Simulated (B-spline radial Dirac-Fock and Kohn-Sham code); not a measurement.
## X-ray scattering factor of P

System: the free phosphorus atom, configuration 1s2 2s2 2p6 3s1 3p4 (an excited configuration).

Input file task.json (cfg lists n, l and occupation; rrms is the nuclear radius in fm):

```json
{"items": [{
  "Z": 15,
  "q": 0,
  "cfg": [[1, 0, 2], [2, 0, 2], [2, 1, 6], [3, 0, 1], [3, 1, 4]],
  "A": 31,
  "rrms": 3.1889,
  "do": ["scatter"],
  "s": [0.0, 0.05, 0.1, 0.15, 0.2, 0.25, 0.3, 0.35, 0.4, 0.45, 0.5, 0.6, 0.7, 0.8, 0.9, 1.0, 1.1, 1.2, 1.4, 1.6, 1.8, 2.0, 2.5, 3.0, 3.5, 4.0, 5.0, 6.0],
  "pz": [0, 0.1, 0.14, 0.21, 0.29, 0.42, 0.61, 0.87, 1.2, 1.8, 2.6, 3.7, 5.3, 7.6, 11.0, 16.0, 22.0, 32.0, 46.0, 66.0, 94.0],
  "hv_scatter": [2000, 5000, 8047.8, 17479.3, 20000, 30000, 200000, 1000000]
}]}
```

Run with: `python xray_run.py task.json out`

Model: Dirac-Fock orbitals of the configuration average with a finite nucleus. Program: a radial atomic solver. f₀ is the Fourier transform of the spherical electron density, S the Waller-Hartree incoherent function, and s = sin θ/λ.

```
s (Å⁻¹)      f₀       S
      0  15.000   0.000
   0.05  14.428   0.871
    0.1  13.053   2.578
   0.15  11.520   4.000
    0.2  10.233   4.989
   0.25   9.276   5.734
    0.3   8.575   6.356
   0.35   8.029   6.911
    0.4   7.559   7.430
   0.45   7.120   7.930
    0.5   6.690   8.413
    0.6   5.837   9.324
    0.7   5.021  10.137
    0.8   4.282  10.834
    0.9   3.647  11.415
      1   3.121  11.889
    1.1   2.699  12.271
    1.2   2.366  12.579
    1.4   1.906  13.031
    1.6   1.629  13.347
    1.8   1.455  13.587
      2   1.334  13.785
    2.5   1.121  14.173
      3   0.940  14.453
    3.5   0.775  14.647
      4   0.630  14.775
      5   0.410  14.909
      6   0.267  14.962
```

f₀ starts at the number of electrons, 15, and has fallen to half at s ≈ 0.41 Å⁻¹. The sum of ⟨r²⟩ over the electrons is 32.95 bohr². It fixes the forward electron scattering factor, f_e(0) = (a₀/3)Σ⟨r²⟩ = 5.812 Å.

Values without a named source are computed, but for edge energies of neutral atoms, which are taken from tables.
